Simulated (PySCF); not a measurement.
Below is a simulated gas-phase Cl 2p photoelectron spectrum of `Cl[C](Cl)(Cl)[GeH3]`.

Every computed line was given a Gaussian of 0.8 eV full width at half maximum and an area set by the number of equivalent atoms (split 2:1 within a doublet); the highest printed point is 100. Method: delta-SCF UKS SCAN, pcX-2 on the ionised atom, pcseg-1 elsewhere, spin-free X2C in PySCF 2.14.0.

binding energy (eV), intensity and a bar:
```
    205.3          0 
    205.4          1 
    205.5          1 
    205.6          3 #
    205.7          7 ##
    205.8         13 ####
    205.9         22 #######
    206.0         35 ###########
    206.1         52 ###############
    206.2         69 #####################
    206.3         85 ##########################
    206.4         97 #############################
    206.5        100 ##############################
    206.6         95 ############################
    206.7         83 #########################
    206.8         66 ####################
    206.9         48 ###############
    207.0         33 ##########
    207.1         20 ######
    207.2         12 ####
    207.3          8 ##
    207.4          7 ##
    207.5          9 ###
    207.6         14 ####
    207.7         21 ######
    207.8         30 #########
    207.9         39 ############
    208.0         46 ##############
    208.1         50 ###############
    208.2         49 ###############
    208.3         45 #############
    208.4         38 ###########
    208.5         29 #########
    208.6         20 ######
    208.7         13 ####
    208.8          8 ##
    208.9          4 #
    209.0          2 #
    209.1          1 
    209.2          0 
    209.3          0
```

Task: Count the maxima, the lines and the sites behind this envelope.

Result: The curve has 2 maxima (at 206.5 and 208.1 eV). Under it lie 2 lines from 1 inequivalent chlorine site, drawn as a 2p3/2, 2p1/2 pair.

Task: Decompose the envelope and assign each component. Numbering: `[Cl:1][C:2]([Cl:3])([Cl:4])[GeH3:5]`.

Result: 
| position (eV) | relative area | line | atoms | environment |
| --- | --- | --- | --- | --- |
| 206.49 | 2.00 | Cl 2p3/2 | Cl1/Cl3/Cl4 | chlorine of a CCl3 group |
| 208.14 | 1.00 | Cl 2p1/2 | Cl1/Cl3/Cl4 | chlorine of a CCl3 group |

Task: What are the centre and the root-mean-square width of the whole band?

Result: The area-weighted mean of the lines is 207.04 eV. Their own spread about it is 0.78 eV (rms) and each Gaussian has σ = 0.8/2.355 = 0.34 eV; the variances add, which gives 0.85 eV.

Shake-up satellites, vibrational structure and lifetime widths aren't simulated. The first atom of each set that the bonding makes equivalent was ionised and stands for the set. The 2p values add to the ΔSCF energy of one spin-free hole a correction within the shell (spin–orbit coupling, ligand field). 2p1/2 minus 2p3/2 (ligand field included): Cl 1.65 eV. Geometry: PBE0-D3(BJ)/def2-SVP; no solvent, vibrations or thermal averaging.

Time and hardware: the PySCF run behind this (8 atoms in its input) needed 16 s on one thread (processor not recorded).
